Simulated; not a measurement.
Input:

Input:
```yaml
crystal:
  periodic: [false, false, false]
  atoms:
    - {symbol: C, position_ang: [1.69471601, 0.81198954, -0.43990892]}
    - {symbol: C, position_ang: [0.58048041, -0.12822384, -0.16416608]}
    - {symbol: C, position_ang: [-0.79685727, 0.49508857, -0.40654228]}
    - {symbol: C, position_ang: [-1.94293748, -0.49222832, -0.22290039]}
    - {symbol: O, position_ang: [0.69004681, -0.67964210, 1.15882672]}
    - {symbol: H, position_ang: [1.54617240, 1.70562340, -1.03044006]}
    - {symbol: H, position_ang: [2.69650168, 0.55702999, -0.12173048]}
    - {symbol: H, position_ang: [0.67368703, -1.01254635, -0.81147487]}
    - {symbol: H, position_ang: [-0.91649333, 1.34557838, 0.27367843]}
    - {symbol: H, position_ang: [-0.81108576, 0.90583910, -1.42089154]}
    - {symbol: H, position_ang: [-1.92736042, -0.92071019, 0.77917095]}
    - {symbol: H, position_ang: [-2.90831367, -0.00657581, -0.37398185]}
    - {symbol: H, position_ang: [-1.86742197, -1.31558855, -0.93730658]}
    - {symbol: H, position_ang: [0.78152974, 0.05873119, 1.77346839]}
basis:
  gaussian:
    orbitals: cc-pVQZ
hamiltonian:
  xc: pbe
magnetization: {spin_polarized: true, initial_magnetization: 1}
correlation: {method: rpa, electrons: outside_noble_gas}
```

**Question.** Predict the final energy.

**Answer.** -233.20256 Eh (RPA@PBE/cc-pVQZ). The basis has 545 functions.

It need not be the lowest isomer of its formula.
